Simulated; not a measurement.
Results of a calculation; reference values are marked as such.
Mn11+, 14 electrons, occupied as [Ne] 3s2 3p(1/2: 1, 3/2: 1). Code: a radial shooting solver on a logarithmic mesh with Libxc functionals. Model: Dirac Kohn-Sham, BLYP, spin-unpolarised, spherical densities, finite nucleus; Fermi nuclear charge, rms radius 3.7057 fm.

Normalised radial functions P(r) = r R(r) (large component), r in bohr:

r          2p1/2   2p3/2    3p1/2
0.004449  0.0116  0.0091   0.0053
0.005566  0.0172  0.0140   0.0078
0.006963  0.0255  0.0216   0.0116
0.008711  0.0380  0.0330   0.0173
0.0109    0.0564  0.0501   0.0257
0.01374   0.0848  0.0768   0.0386
0.0172    0.1250  0.1151   0.0569
0.02151   0.1828  0.1705   0.0832
0.02691   0.2645  0.2495   0.1202
0.03367   0.3773  0.3593   0.1710
0.04246   0.5347  0.5135   0.2414
0.05312   0.7313  0.7073   0.3282
0.06646   0.9717  0.9456   0.4317
0.08315   1.2460  1.2193   0.5443
0.104     1.5293  1.5043   0.6490
0.1312    1.7873  1.7669   0.7184
0.1641    1.9440  1.9310   0.7072
0.2053    1.9525  1.9488   0.5758
0.2569    1.7804  1.7861   0.2962
0.3214    1.4439  1.4565  -0.1220
0.4021    1.0152  1.0303  -0.6100
0.5071    0.5862  0.5992  -1.0542
0.6344    0.2774  0.2858  -1.2768
0.7936    0.1004  0.1044  -1.2091
0.9929    0.0260  0.0274  -0.8985
1.242     0.0044  0.0047  -0.5115
1.567     0.0004  0.0004  -0.2064
1.96      0.0000  0.0000  -0.0588
2.452     0.0000  0.0000  -0.0103

2p1/2: eigenvalue -931.34 eV, 0 radial nodes, <r> = 0.243 bohr, 90 % of the charge inside 0.398 bohr. 2p3/2: eigenvalue -920.73 eV, 0 radial nodes, <r> = 0.246 bohr, 90 % of the charge inside 0.402 bohr. 3p1/2: eigenvalue -297.36 eV, 1 radial node at r = 0.303 bohr, <r> = 0.740 bohr, 90 % of the charge inside 1.10 bohr.

The run behind this needed 0.04 s of wall time on one thread (processor not recorded).
